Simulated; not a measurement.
Reactions of `F[CH]([GeH3])CCl`.

Computed with an electronic-structure code on PBE0-D4/def2-TZVP structures; ΔE is electronic, products minus reactants. CCSD(T)/CBS is the MP2 limit (def2-TZVPP, def2-QZVPP) plus CCSD(T) − MP2 in def2-TZVPP, frozen cores. This one scheme is used for every species. DFT in def2-TZVPP. B3LYP here is the variant with VWN-RPA as its local correlation; programs differ in this. def2 core potentials past Kr. For Ge, I outer-core shells are correlated without core-valence functions, which leaves a few kJ/mol of doubt a bond. Scalar relativity is left out up to krypton. Each species was taken in one conformer, which may not be the lowest.

```csv
reaction,B2PLYP (kJ/mol),B3LYP-D4 (kJ/mol),HF/CBS(def2) (kJ/mol),ωB97M-V (kJ/mol),CCSD(T)/CBS(def2) (kJ/mol)
`F[CH]([GeH3])CCl` + `N=C=S` → `S=C=[N][GeH3]` + `FCCCl`,-86,-79,-120,-78,-80
`F[CH]([GeH3])CCl` + `CBN` → `N[BH][GeH3]` + `CC(F)CCl`,0,2,-2,0,-3
`F[CH]([GeH3])CCl` + ethylene → `C=CCCl` + `F[CH2][GeH3]`,-2,-1,-6,2,3
`F[CH]([GeH3])CCl` + `CBC=O` → `O=C[BH][GeH3]` + `CC(F)CCl`,5,7,17,7,2
`F[CH]([GeH3])CCl` + `[GeH3][SiH2][GeH2][GeH3]` → `[GeH3][GeH2][SiH2][GeH2][GeH3]` + `FCCCl`,-70,-73,-70,-70,-72
`F[CH]([GeH3])CCl` + `C[SiH2][SiH2]S` → `S[SiH2][SiH2][GeH3]` + `CC(F)CCl`,-32,-33,-35,-32,-35
`F[CH]([GeH3])CCl` + `Cl[SiH2]I` → `ClC[SiH](Cl)I` + `F[CH2][GeH3]`,-23,-26,-19,-26,-25
`F[CH]([GeH3])CCl` + `[BH2][AlH2]` → `[AlH2][BH][GeH3]` + `FCCCl`,-36,-35,-39,-33,-36
`F[CH]([GeH3])CCl` + `CO[SiH](O)[SiH3]` → `O[SiH]([SiH3])[GeH3]` + `COC(F)CCl`,90,87,93,87,90
`F[CH]([GeH3])CCl` + `COC(=N)O` → `N=[C](O)[GeH3]` + `COC(F)CCl`,-1,1,0,1,-1
```

Largest T1 diagnostic: 0.019, for `N=C=S`.

Wall times of runs on species here (4 to 17 atoms): PBE0-D4/def2-TZVPP single point (25 runs), 0.5 to 8.5 s each on 2 to 6 threads, plus one NVIDIA H100 GPU for 2 of the runs; PBE0-D4/def2-TZVP vibrational analysis (17 runs), 12 s to 5.2 min each on 2 to 4 threads, plus one NVIDIA H100 GPU for one of the runs. They ran on various AMD EPYC, Arm Neoverse and Intel Xeon processors (where recorded). Some hosts and some GPUs were shared, and the program was a development build.
